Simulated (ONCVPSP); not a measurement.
## Pseudopotential generation for Ga (Z = 31): ONCV, PBEsol, scalar-relativistic.

* Element: gallium
* Generator: ONCVPSP 4.0.1
* Type: optimised norm-conserving Vanderbilt (ONCV)
* Functional: PBEsol
* Relativity: scalar-relativistic
* Frozen core: [Ar]
* Valence charge: 13
* Reference configuration: 3d10 4s2 4p0.75 (charge +0.25)
* Partial waves: 4s: rc 0.70 bohr, ncon 4, nbas 9, qcut 12 1/bohr, 2 projectors, debl 3.3 Ha; 4p: rc 2.35 bohr, ncon 4, nbas 8, qcut 3.2 1/bohr, 3 projectors, debl 2.4 Ha; 3d: rc 1.00 bohr, ncon 4, nbas 9, qcut 15 1/bohr, 2 projectors, debl 1 Ha
* Local potential: polynomial inside 0.55 bohr (lpopt 5, dvloc0 -1 Ha)
* Core correction: Teter function fitted to the true core (icmod 2), fcfact 0.35

All-electron outer shells of the reference configuration (PBEsol, scalar-relativistic, ld1.x):

```tsv
shell	level (eV)	outermost node (bohr)	outermost maximum (bohr)
3s	-149.62	0.27	0.56
3p	-100.52	0.24	0.56
3d	-21.00	–	0.53
4s	-10.65	0.81	1.87
4p	-4.04	0.87	2.47
```

Q: Is a potential produced?

A: No. ONCVPSP 4.0.1 stopped with "oncvpsp: lschvkbb ERROR 1 0 100": the bound-state solver with the separable projectors failed. The 4s radius of 0.70 bohr lies inside the outermost node of the all-electron wave at 0.81 bohr.

The ONCVPSP run behind this lasted 2.2 s of wall time on one thread (processor not recorded).
